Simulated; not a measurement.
Species: the neodymium ion Nd3+. Configuration: [Xe] 4f3.

Method: scalar-relativistic Kohn-Sham, PBE, spin-unpolarised, spherical densities, finite nucleus; Fermi nuclear charge, rms radius 4.9123 fm; computed with a radial shooting solver on a logarithmic mesh with Libxc functionals.

Energy parts (eV):
total: -261828.69
kinetic: 278644.89
electron-nucleus: -634174.88
Hartree: 99719.73
exchange-correlation: -6018.42

Orbitals (lengths in bohr, moments of r in powers of bohr):
orbital  occ.  eigenvalue (eV)      <r>
1s          2        -43428.00  0.02363
2s          2        -7050.213   0.1010
2p          6        -6306.016  0.08880
3s          2        -1554.393   0.2663
3p          6        -1319.657   0.2645
3d         10        -993.8845   0.2418
4s          2        -333.7971   0.6063
4p          6        -256.7565   0.6416
4d         10        -147.1572   0.7032
5s          2         -67.4395    1.436
5p          6         -48.0501    1.644
4f          3         -30.7841   0.9726

The highest occupied level is 4f at -30.784 eV. The electron density at the nucleus is 4.724e+05 e/bohr^3 (large components only). The density falls to 0.001 e/bohr^3 at r = 3.39 bohr.

Cost: the calculation behind this took 0.13 s of wall time on one thread (processor not recorded).
